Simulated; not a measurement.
A set of 12 reactions (ligand exchange), with CCSD(T)/CBS values in kJ/mol:

```
                                                                  reaction      ΔE
                               `B[SiH](N)P` + H₂Se → `P[SeH]` + `B[SiH2]N`    18.9
                 `S[SiH2]C1=CC1` + `N[SiH3]` → `[SiH3]N[SiH2]S` + `C1=CC1`   -40.0
                   `F[SiH2][AlH][Cl]` + NH₃ → `[NH2][AlH][Cl]` + `F[SiH3]`  -109.1
                                  `[F][Sn][Br]` + H–F → `[F][Sn][F]` + HBr    40.0
     `BC([SiH3])Cl` + `F[SiH2]N[SiH3]` → `F[SiH2]N([SiH3])[SiH3]` + `BCCl`   -45.5
`[SiH3][CH2][SbH2]` + `C[S][Mg][OH]` → `C[S][Mg][O][SiH3]` + `[CH3][SbH2]`  -116.7
                             `C[SiH2]C(F)Br` + `PS` → `C[SiH2]SP` + `FCBr`   -74.1
                                     `BCN=C=C` + `OCO` → `BOCO` + `C=C=NC`  -138.0
                   `[SiH3]C[SiH2][SeH]` + H–F → `F[SiH2][SeH]` + `C[SiH3]`  -123.9
                              `FB(F)Cl` + `O[SiH3]` → `FB(F)O[SiH3]` + HCl   -58.0
           `O[SiH](O)[SiH3]` + `C[SiH](F)S` → `C[SiH](F)S[SiH](O)O` + SiH₄   -94.6
    `C=[N][Al]([SiH3])[SiH3]` + `NCCO` → `OCCN[SiH3]` + `C=[N][AlH][SiH3]`   -32.2
```

Calculated with an electronic-structure code (gas phase, PBE0-D4/def2-TZVP geometries, no zero-point term in ΔE). CCSD(T)/CBS is the MP2 limit (def2-TZVPP, def2-QZVPP) plus CCSD(T) − MP2 in def2-TZVPP, frozen cores. This one scheme is used for every species. Functionals use def2-TZVPP. B3LYP here is the variant with VWN-RPA as its local correlation; programs differ in this. def2 core potentials past Kr. For Br, Mg, Sb, Se, Sn outer-core shells are correlated without core-valence functions, which leaves a few kJ/mol of doubt a bond. Scalar relativity is left out up to krypton. One conformer a species, not always the lowest.

Problem. Give the mean, mean absolute and largest difference (level minus CCSD(T)/CBS, kJ/mol) for: PBE0-D4, B2PLYP, PBE, PBE0, B3LYP, HF/def2-TZVPP, MP2/def2-TZVPP, SCS-MP2/def2-TZVPP, CCSD/def2-TZVPP, CCSD(T)/def2-TZVPP, MP2/def2-QZVPP, SCS-MP2/def2-QZVPP, HF/CBS(def2), CCSD/CBS(def2). (An estimate is asked.)

Solution. Computed: 
```tsv
level	mean	mean absolute	largest
PBE0-D4	6.9	7.5	16.5
B2PLYP	-3.6	4.9	-16.6
PBE	9.3	11.3	21.9
PBE0	6.1	7.2	14.1
B3LYP	-2.8	6.7	-24.5
HF/def2-TZVPP	-15.4	16.1	-62.2
MP2/def2-TZVPP	-1.8	4.4	-11.5
SCS-MP2/def2-TZVPP	-5.2	5.5	-11.5
CCSD/def2-TZVPP	-2.6	3.4	-9.3
CCSD(T)/def2-TZVPP	-0.5	1.4	-4.0
MP2/def2-QZVPP	-1.9	4.4	-11.1
SCS-MP2/def2-QZVPP	-5.3	5.5	-12.5
HF/CBS(def2)	-16.7	17.1	-62.8
CCSD/CBS(def2)	-2.1	2.7	-10.9
```

The largest T1 diagnostic in the set is 0.017, for `[F][Sn][F]` (customary mark 0.02).

CCSD(T)/CBS is a level of theory with its own doubt, and the functionals carry their triple-zeta basis error, so these figures describe this set and don't rank the functionals.

Wall-clock times of runs on species here (2 to 14 atoms): PBE0-D4/def2-TZVPP single point (47 runs), 0.15 to 7.5 s each on 2 to 4 threads, plus one NVIDIA H100 GPU for one of the runs; PBE0-D4/def2-TZVP relaxation (47 runs), 0.65 s to 7.6 min each on 2 to 4 threads, plus one NVIDIA H100 GPU for 5 of the runs; CCSD(T)/def2-TZVPP single point (47 runs), 0.25 s to 13 min each on 2 to 4 threads, plus one NVIDIA H100 GPU for 6 of the runs; PBE0-D4/def2-TZVP vibrational analysis (42 runs), 1.2 s to 4.9 min each on 2 to 4 threads, plus one NVIDIA H100 GPU for 3 of the runs. They ran on various AMD EPYC, Arm Neoverse and Intel Xeon processors (where recorded). Some hosts and some GPUs were shared, so the times are rough. The program was a development build.
